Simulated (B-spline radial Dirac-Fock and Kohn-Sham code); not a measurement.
Auger decay of the N7 hole in Cf

System: atomic californium, [Rn] 5f10 6d2 (an excited configuration).

Input of the calculation (task.json; shells as n, l, electrons):

```json
{"items": [{
  "Z": 98,
  "q": 0,
  "cfg": [[1, 0, 2], [2, 0, 2], [2, 1, 6], [3, 0, 2], [3, 1, 6], [3, 2, 10], [4, 0, 2], [4, 1, 6], [4, 2, 10], [4, 3, 14], [5, 0, 2], [5, 1, 6], [5, 2, 10], [5, 3, 10], [6, 0, 2], [6, 1, 6], [6, 2, 2]],
  "A": 251,
  "rrms": 5.8435,
  "do": ["binding", "quiet", "decay"],
  "holes": ["K", "L1", "L2", "L3", "M1", "M2", "M3", "M4", "M5", "N1", "N2", "N3", "N4", "N5", "N6", "N7"]
}]}
```

Run with: `python xray_run.py task.json out`

Model: independent-particle radiative and Coulomb Auger rates from relativistic LDA hole-state orbitals, with Dirac-Fock energies. Program: an atomic code on a B-spline grid. Kinetic energies are configuration averages from the vacuum level; the two-hole energies are estimated from single-hole states.

```csv
transition,kinetic energy (eV),width (meV),share (%)
N7-O1O7,84.97,50.7,6.9
N7-O3O4,105.8,59.2,8.1
N7-O3O5,119.9,127,17.3
N7-O2O7,164.2,46.0,6.3
N7-O3O6,245.7,11.3,1.5
N7-O3O7,247.7,83.0,11.3
N7-O4O7,365.8,71.8,9.8
N7-O5O7,378.9,95.7,13.0
N7-O6O7,504.5,46.5,6.3
N7-O7O7,506.3,48.0,6.5
```

The listed channels hold 87 % of the non-radiative rate. Summed by principal shells, of 0.735 eV in all: NOO 92.6 %, NOP 7.3 %.
